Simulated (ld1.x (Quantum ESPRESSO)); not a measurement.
BP86 PAW dataset for cobalt, scalar-relativistic all-electron reference.

The input file (ld1.x (Quantum ESPRESSO) 7.5):

```
&input
   title='Co', zed=27., rel=1, dft='BP', iswitch=3,
   config='[Ar] 3d7 4s2 4p0',
   nld=3, rlderiv=1.75, eminld=-10.0, emaxld=5.0, deld=0.04
 /
 &inputp
   pseudotype=3, lpaw=.true., tm=.true., lloc=-1, rcloc=1.30,
   nlcc=.true., new_core_ps=.true., rcore=0.65,
   which_augfun='PSQ', rmatch_augfun=1.20,
   file_pseudopw='Co.UPF', file_wfcaegen='ae.wfc', file_wfcncgen='nc.wfc', file_beta='beta', file_chi='chi', file_wfcusgen='us.wfc'
 /
6
3S  1  0   2.00   0.00  1.05  1.10  0.0
4S  2  0   2.00   0.00  1.05  1.10  0.0
3P  2  1   6.00   0.00  1.20  1.60  0.0
4P  3  1   0.00   0.00  1.20  1.60  0.0
3D  3  2   7.00   0.00  1.25  1.60  0.0
3D  3  2   0.00  -0.10  1.25  1.60  0.0
 &test
   configts(1)='3s2 3p6 3d7 4s2 4p0'
 /
```

Command:

```bash
ld1.x < Co.in > Co.out
```

Output (shortened: banner, matrices, multipoles, cross overlaps and the repeated all-electron block are left out):

```
Program LD1 v.7.5
     --------------------------- All-electron run ----------------------------

     Co
     scalar relativistic calculation

     atomic number is 27.00
     dft =BP   lsd =0 sic =0 latt =0  beta=0.20 tr2=1.0E-14
     Exchange-correlation= BP
                           (   1   1   1   1   0   0   0)
     mesh =1193 r(mesh) =  99.89935 a.u. xmin = -7.00 dx = 0.01250
     1 Ry =  13.60569312 eV, c = 137.03599908

     n l     nl                  e(Ry)          e(Ha)          e(eV)
     1 0     1S 1( 2.00)      -558.2774      -279.1387     -7595.7507
     2 0     2S 1( 2.00)       -66.1081       -33.0540      -899.4464
     2 1     2P 1( 6.00)       -56.6187       -28.3093      -770.3365
     3 0     3S 1( 2.00)        -7.5338        -3.7669      -102.5027
     3 1     3P 1( 6.00)        -4.8321        -2.4160       -65.7436
     3 2     3D 1( 7.00)        -0.6136        -0.3068        -8.3483
     4 0     4S 1( 2.00)        -0.4147        -0.2074        -5.6423
     4 1     4P 1( 0.00)        -0.1008        -0.0504        -1.3710

     final scf error:  4.2E-15 reached in  29 iterations

     Etot =   -2787.221598 Ry,   -1393.610799 Ha,  -37922.081729 eV

     Ekin =    2823.175813 Ry,    1411.587906 Ha,   38411.263737 eV
     Encl =   -6675.798234 Ry,   -3337.899117 Ha,  -90828.862125 eV
     Eh   =    1184.966292 Ry,     592.483146 Ha,   16122.287731 eV
     Exc  =    -119.565468 Ry,     -59.782734 Ha,   -1626.771072 eV

     normalization and overlap integrals

     s(1S/1S) =  1.000000  <r> =   0.0562  <r2> =    0.0042  r(max) =   0.0366
     s(2S/2S) =  1.000000  <r> =   0.2554  <r2> =    0.0770  r(max) =   0.2131
     s(2P/2P) =  1.000000  <r> =   0.2249  <r2> =    0.0621  r(max) =   0.1723
     s(3S/3S) =  1.000000  <r> =   0.7735  <r2> =    0.6912  r(max) =   0.6648
     s(3P/3P) =  1.000000  <r> =   0.8160  <r2> =    0.7865  r(max) =   0.6816
     s(3D/3D) =  1.000000  <r> =   1.0719  <r2> =    1.5595  r(max) =   0.6648
     s(4S/4S) =  1.000000  <r> =   2.8769  <r2> =    9.6484  r(max) =   2.3202
     s(4P/4P) =  1.000000  <r> =   4.2919  <r2> =   22.3707  r(max) =   3.2113

     ------------------------ End of All-electron run ------------------------

     --------------------- Generating PAW atomic setup --------------------

      Generating local potential from pseudized AE potential:
      Matching radius rcloc =   1.3000

      Local pseudo, rcloc= 1.289 Estimated cut-off energy=    14.96 Ry

      Computing core charge for nlcc:

       r > 0.66 : true rho core
      Core charge pseudized with two Bessel functions
      Integrated core pseudo-charge :   1.21
      Wfc-us  3S rcutus= 1.110  Estimated cut-off energy=    42.40 Ry
      Wfc-us  4S rcutus= 1.110  Estimated cut-off energy=    81.21 Ry
      Wfc-us  3P rcutus= 1.615  Estimated cut-off energy=    33.22 Ry
      Wfc-us  4P rcutus= 1.615  Estimated cut-off energy=    63.04 Ry
      Wfc-us  3D rcutus= 1.615  Estimated cut-off energy=    44.76 Ry
      Wfc-us  3D rcutus= 1.615  Estimated cut-off energy=    52.28 Ry

     Required augmentation: PSQ   radius:    1.200000

     Q pseudized with Bessel functions
     Expected ecutrho=     277.3814 due to l1=  2   l2=  2

     Estimated PAW energy = -377.048274 Ryd

     ------------------- End of pseudopotential generation -------------------

     Computing logarithmic derivative in   1.75143
     Computing logarithmic derivative in   1.75143
     Computing the partial wave expansion
     R is outside the sphere for l=    0 j= 0.00
     R is outside the sphere for l=    0 j= 0.00
     R is outside the sphere for l=    1 j= 0.00
     R is outside the sphere for l=    1 j= 0.00
     R is outside the sphere for l=    2 j= 0.00
     R is outside the sphere for l=    2 j= 0.00

     ---------------------- Testing the pseudopotential ----------------------

     Co
     scalar relativistic calculation

     atomic number is 27.00   valence charge is 17.00
     dft = SLA  PZ   B88  P86   lsd =0 sic =0 latt =0  beta=0.20 tr2=1.0E-14
     mesh =1193 r(mesh) =  99.89935 xmin = -7.00 dx = 0.01250

     n l     nl             e AE (Ry)        e PS (Ry)    De AE-PS (Ry)
     1 0     3S   1( 2.00)       -7.53381       -7.53374       -0.00006
     2 1     3P   1( 6.00)       -4.83207       -4.83202       -0.00004
     3 2     3D   1( 7.00)       -0.61359       -0.61356       -0.00003
     2 0     4S   1( 2.00)       -0.41470       -0.41469       -0.00001
     3 1     4P   1( 0.00)       -0.10077       -0.10081        0.00005

     eps = 6.0E-15  iter =  7

     Etot =   -2787.221598 Ry,   -1393.610799 Ha,  -37922.081729 eV
     Etotps =  -377.048245 Ry,    -188.524123 Ha,   -5130.002719 eV

     Ekin =     327.834345 Ry,     163.917173 Ha,    4460.413494 eV
     Encl =    -836.532460 Ry,    -418.266230 Ha,  -11381.603943 eV
     Ehrt =     251.215313 Ry,     125.607656 Ha,    3417.958453 eV
     Ecxc =    -119.565443 Ry,     -59.782721 Ha,   -1626.770722 eV
     (Ecc =      -2.780737 Ry,      -1.390369 Ha,     -37.833859 eV)

     ---------------------- End of pseudopotential test ----------------------
```

The ghost test of this file was not conclusive. Its overlap operator is not positive definite in a basis up to 400 Ry (lowest eigenvalue s -1.00, p -0.19), so the file is unfit for use: the generalised eigenproblem breaks down once the basis is large enough, and its test numbers describe a broken file.

Generation and configuration tests took about 2.2 s on one core of a shared server CPU.

Transferability test of the new file with ld1.x, input:

```
&input
   title='Co', zed=27., rel=1, dft='BP', iswitch=2,
   config='[Ar] 3d7 4s2 4p0'
 /
 &test
   file_pseudo='Co.UPF', nconf=8,
   configts(1)='3s2 3p6 3d7 4s2 4p0',
   configts(2)='3s2 3p6 3d7 4s1 4p0',
   configts(3)='3s2 3p6 3d7 4s0 4p0',
   configts(4)='3s2 3p6 3d6 4s0 4p0',
   configts(5)='3s2 3p6 3d6 4s2 4p0',
   configts(6)='3s2 3p6 3d6 4s2 4p1',
   configts(7)='3s2 3p6 3d7 4s1.5 4p0',
   configts(8)='3s2 3p6 3d8 4s1 4p0'
 /
```

```bash
ld1.x < Co.test.in > Co.test.out
```

Pseudopotential blocks of its output, shortened (energy terms left out):

```
     ---------------------- Testing the pseudopotential ----------------------

     n l     nl             e AE (Ry)        e PS (Ry)    De AE-PS (Ry)
     1 0     3S   1( 2.00)       -7.53381       -7.53374       -0.00007
     2 1     3P   1( 6.00)       -4.83207       -4.83202       -0.00004
     3 2     3D   1( 7.00)       -0.61359       -0.61356       -0.00003
     2 0     4S   1( 2.00)       -0.41470       -0.41469       -0.00001
     3 1     4P   1( 0.00)       -0.10077       -0.10081        0.00005

     eps = 9.2E-15  iter =  6

     Etot =   -2787.221598 Ry,   -1393.610799 Ha,  -37922.081729 eV
     Etotps =  -377.048245 Ry,    -188.524123 Ha,   -5130.002716 eV

     ---------------------- End of pseudopotential test ----------------------

          ---------------------- Testing the pseudopotential ----------------------

     n l     nl             e AE (Ry)        e PS (Ry)    De AE-PS (Ry)
     1 0     3S   1( 2.00)       -8.18388       -8.18370       -0.00018
     2 1     3P   1( 6.00)       -5.48311       -5.48298       -0.00014
     3 2     3D   1( 7.00)       -1.25873       -1.25863       -0.00010
     2 0     4S   1( 1.00)       -0.95304       -0.95308        0.00005
     3 1     4P   1( 0.00)       -0.55763       -0.55788        0.00025

     eps = 5.1E-15  iter = 12

     Etot =   -2786.543582 Ry,   -1393.271791 Ha,  -37912.856845 eV
     Etotps =  -376.370152 Ry,    -188.185076 Ha,   -5120.776791 eV
     dEtot_ae =       0.678016 Ry
     dEtot_ps =       0.678093 Ry,   Delta E=      -0.000076 Ry

     ---------------------- End of pseudopotential test ----------------------

          ---------------------- Testing the pseudopotential ----------------------

     n l     nl             e AE (Ry)        e PS (Ry)    De AE-PS (Ry)
     1 0     3S   1( 2.00)       -8.93125       -8.93082       -0.00043
     2 1     3P   1( 6.00)       -6.23132       -6.23098       -0.00034
     3 2     3D   1( 7.00)       -1.99522       -1.99496       -0.00026
     2 0     4S   1( 0.00)       -1.52750       -1.52773        0.00023
     3 1     4P   1( 0.00)       -1.05859       -1.06034        0.00175

     eps = 8.1E-15  iter = 11

     Etot =   -2785.302584 Ry,   -1392.651292 Ha,  -37895.972210 eV
     Etotps =  -375.128919 Ry,    -187.564459 Ha,   -5103.888948 eV
     dEtot_ae =       1.919014 Ry
     dEtot_ps =       1.919327 Ry,   Delta E=      -0.000312 Ry

     ---------------------- End of pseudopotential test ----------------------

          ---------------------- Testing the pseudopotential ----------------------

     n l     nl             e AE (Ry)        e PS (Ry)    De AE-PS (Ry)
     1 0     3S   1( 2.00)      -10.34624      -10.34623       -0.00001
     2 1     3P   1( 6.00)       -7.62900       -7.62861       -0.00039
     3 2     3D   1( 6.00)       -3.32379       -3.32315       -0.00064
     2 0     4S   1( 0.00)       -2.35346       -2.35300       -0.00045
     3 1     4P   1( 0.00)       -1.78882       -1.80187        0.01305  !

     eps = 5.7E-15  iter = 23

     Etot =   -2782.661214 Ry,   -1391.330607 Ha,  -37860.034546 eV
     Etotps =  -372.488128 Ry,    -186.244064 Ha,   -5067.959155 eV
     dEtot_ae =       4.560384 Ry
     dEtot_ps =       4.560118 Ry,   Delta E=       0.000266 Ry

     ---------------------- End of pseudopotential test ----------------------

          ---------------------- Testing the pseudopotential ----------------------

     n l     nl             e AE (Ry)        e PS (Ry)    De AE-PS (Ry)
     1 0     3S   1( 2.00)       -8.68020       -8.68108        0.00088
     2 1     3P   1( 6.00)       -5.96461       -5.96508        0.00047
     3 2     3D   1( 6.00)       -1.68567       -1.68588        0.00020
     2 0     4S   1( 2.00)       -1.08219       -1.08202       -0.00017
     3 1     4P   1( 0.00)       -0.64502       -0.64418       -0.00084

     eps = 9.9E-15  iter = 17

     Etot =   -2786.094979 Ry,   -1393.047489 Ha,  -37906.753291 eV
     Etotps =  -375.921673 Ry,    -187.960836 Ha,   -5114.674920 eV
     dEtot_ae =       1.126619 Ry
     dEtot_ps =       1.126572 Ry,   Delta E=       0.000047 Ry

     ---------------------- End of pseudopotential test ----------------------

          ---------------------- Testing the pseudopotential ----------------------

     n l     nl             e AE (Ry)        e PS (Ry)    De AE-PS (Ry)
     1 0     3S   1( 2.00)       -8.11684       -8.08066       -0.03619  !
     2 1     3P   1( 6.00)       -5.40109       -5.37121       -0.02988  !
     3 2     3D   1( 6.00)       -1.12424       -1.09680       -0.02744  !
     2 0     4S   1( 2.00)       -0.58294       -0.56823       -0.01471  !
     3 1     4P   1( 1.00)       -0.20204       -0.21068        0.00864  !

     eps = 6.7E-15  iter = 34

     Etot =   -2786.510726 Ry,   -1393.255363 Ha,  -37912.409823 eV
     Etotps =  -376.341318 Ry,    -188.170659 Ha,   -5120.384483 eV
     dEtot_ae =       0.710872 Ry
     dEtot_ps =       0.706927 Ry,   Delta E=       0.003945 Ry

     ---------------------- End of pseudopotential test ----------------------

          ---------------------- Testing the pseudopotential ----------------------

     n l     nl             e AE (Ry)        e PS (Ry)    De AE-PS (Ry)
     1 0     3S   1( 2.00)       -7.84443       -7.84431       -0.00012
     2 1     3P   1( 6.00)       -5.14318       -5.14310       -0.00008
     3 2     3D   1( 7.00)       -0.92238       -0.92232       -0.00006
     2 0     4S   1( 1.50)       -0.67517       -0.67518        0.00001
     3 1     4P   1( 0.00)       -0.31795       -0.31804        0.00010

     eps = 4.2E-15  iter = 10

     Etot =   -2786.950005 Ry,   -1393.475002 Ha,  -37918.386514 eV
     Etotps =  -376.776627 Ry,    -188.388313 Ha,   -5126.307162 eV
     dEtot_ae =       0.271593 Ry
     dEtot_ps =       0.271618 Ry,   Delta E=      -0.000025 Ry

     ---------------------- End of pseudopotential test ----------------------

          ---------------------- Testing the pseudopotential ----------------------

     n l     nl             e AE (Ry)        e PS (Ry)    De AE-PS (Ry)
     1 0     3S   1( 2.00)       -7.18280       -7.18304        0.00023
     2 1     3P   1( 6.00)       -4.49091       -4.49150        0.00059
     3 2     3D   1( 8.00)       -0.32344       -0.32386        0.00042
     2 0     4S   1( 1.00)       -0.33527       -0.33526       -0.00001
     3 1     4P   1( 0.00)       -0.06524       -0.06582        0.00058

     eps = 6.5E-15  iter = 15

     Etot =   -2787.308020 Ry,   -1393.654010 Ha,  -37923.257554 eV
     Etotps =  -377.134824 Ry,    -188.567412 Ha,   -5131.180682 eV
     dEtot_ae =      -0.086422 Ry
     dEtot_ps =      -0.086579 Ry,   Delta E=       0.000157 Ry

     ---------------------- End of pseudopotential test ----------------------
```
